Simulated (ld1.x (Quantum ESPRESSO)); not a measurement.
americium: RRKJ pseudisation with LDA (PZ), scalar-relativistic reference atom.

americium (Am), norm-conserving RRKJ (Kleinman–Bylander form), made with ld1.x (Quantum ESPRESSO) 7.5 (LDA (PZ), scalar-relativistic). Core [Xe] 4f14 5d10 5f6, reference 6s2 6p6 6d1 7s0 7p0 (charge +2). Waves: 6p (bound): rc 2.05 bohr; 6d (bound): rc 2.90 bohr; 6s (bound): rc 1.95 bohr. Local part: the s channel. Core correction: none. rho0 = 0.001.

All-electron outer shells of the reference configuration (LDA (PZ), scalar-relativistic, ld1.x):

```csv
shell,level (eV),outermost node (bohr),outermost maximum (bohr)
6s,-68.09,0.73,1.26
6p,-39.24,0.83,1.50
5f,-19.89,0.41,0.95
7s,-15.92,1.62,2.99
6d,-14.74,1.00,2.16
7p,-10.47,2.03,3.89
```

Q: Estimate the cutoffs (Ry, on a coarse ladder) from which the occupation-weighted sum of valence levels, in a spherical-Bessel basis at the reference potential, stays within 10 and 1 mRy of its value at 400 Ry.

A: 40 Ry and 70 Ry.

Q: What does a ghost test show?

A: No extra level below or beside the all-electron valence levels (p, d, s, f tested).

Q: Which valence shell sets the plane-wave cutoff?

A: 6s: its level needs 50 Ry to come within 1 mRy, against 35 Ry for 6p.

Q: Tests: 6s2 6p6 6d1 7s2 7p0; 6s2 6p6 6d1 7s1 7p0; 6s2 6p6 6d0 7s0 7p0; 6s2 6p6 6d1.5 7s1.5 7p0; 6s2 6p5 6d1 7s2 7p0; 6s2 6p6 6d2 7s0 7p0; 6s2 6p6 6d2 7s1 7p0. Which has the largest error in its energy relative to the reference configuration, and how large is it?

A: 6s2 6p5 6d1 7s2 7p0, with +2253 meV (all-electron minus pseudo) on +9.87 eV.

Time and hardware: the run behind this needed 2.6 s on one thread (processor not recorded).
